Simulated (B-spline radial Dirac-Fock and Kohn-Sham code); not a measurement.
**Atomic SCF run for Cm⁶⁺**

ΔSCF core binding energies without Breit or QED terms, calculated with an atomic code on a B-spline grid.

Input (task.json):

```json
{"items": [{"Z": 96, "q": 6, "cfg": [[1, 0, 2], [2, 0, 2], [2, 1, 6], [3, 0, 2], [3, 1, 6], [3, 2, 10], [4, 0, 2], [4, 1, 6], [4, 2, 10], [4, 3, 14], [5, 0, 2], [5, 1, 6], [5, 2, 10], [5, 3, 4], [6, 0, 2], [6, 1, 6]], "A": 247, "rrms": 5.8153, "do": "settings", "holes": ["K", "L3", "M5"],
  "settings": [{"rel": "dirac", "method": "hf", "nuc": "fermi", "radius_factor": 1.0, "rmax": 45.0, "h": 0.3, "order": 6, "points": 10, "c_factor": 1.0, "maxit": 60, "damp": 0.5, "ndamp": 3, "tol": 1e-08}]}]}
```

Command: `python xray2_run.py task.json out`

Ground-state iterations:

```
iter   energy (Ha)        error
   1   -31299.96478602  4.30e+00
   2   -31314.33300971  5.26e-01
   3   -31317.22445508  1.53e-01
   4   -31317.47737327  5.52e-02
   5   -31317.50612267  1.96e-02
   6   -31317.50952792  4.50e-03
   7   -31317.50981607  5.01e-04
   8   -31317.50981833  1.02e-04
   9   -31317.50981847  2.84e-06
  10   -31317.50981847  3.71e-07
```

The ground state converged in 10 iterations, with total energy -31317.50982 Ha, virial ratio 1.79870 and highest orbital energy -88.27 eV. ΔSCF binding energies: K (1s) 129178.2 eV, L3 (2p3/2) 19131.1 eV, M5 (3d5/2) 4113.8 eV.
